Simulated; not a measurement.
## Ligand exchange: C5H10O + Si(CH3)(NH2)3 → C4H9NO + Si(CH3)2(NH2)2

Species: C5H10O (3-methyl-2-butanone) `CC(=O)C(C)C`, singlet; Si(CH3)(NH2)3, singlet; C4H9NO (isobutyramide) `CC(C)C(N)=O`, singlet; Si(CH3)2(NH2)2, singlet. The partners trade CH3 for NH2: C–CH3 and Si–NH2 bonds give way to C–NH2 and Si–CH3.

Shapes, held fixed at every level: PBE0-D4/def2-TZVP. Flexible molecules stand in one conformer, not always the lowest. Programs: an electronic-structure code. Electronic energies: no zero-point or thermal term.

```
               level                    kind  ΔE (kJ/mol)  less CCSD(T)/CBS estimate
       HF/def2-TZVPP            Hartree–Fock        +17.3                       -2.1
   PBE-D4/def2-TZVPP                     GGA         +0.6                      -18.8
  PBE0-D4/def2-TZVPP           global hybrid         +4.2                      -15.2
  wB97M-V/def2-TZVPP  range-separated hybrid        +12.4                       -7.0
      MP2/def2-TZVPP     perturbation theory        +16.6                       -2.8
     CCSD/def2-TZVPP   coupled cluster or CI        +19.3                       -0.1
CCSD(T)/CBS estimate   coupled cluster or CI        +19.4                        0.0
```

The highest level, CCSD(T)/CBS estimate, gives ΔE = +19.4 kJ/mol; the levels span +0.6 to +19.4. The column of differences is taken from that level and isn't an error. No measured value is set beside it here. The CBS estimate extrapolates MP2 from def2-TZVPP and def2-QZVPP and adds CCSD(T) − MP2 in the triple-zeta set, cores frozen.

Run times: 19 of the runs behind this (inputs of 14 to 16 atoms) took 1.8 s to 3 min of wall time each (median 7 s), on 2 to 4 threads of various AMD EPYC and Intel Xeon processors, plus one NVIDIA H100 GPU for 9 of the runs. The hosts and some GPUs were shared, and the program was a development build.
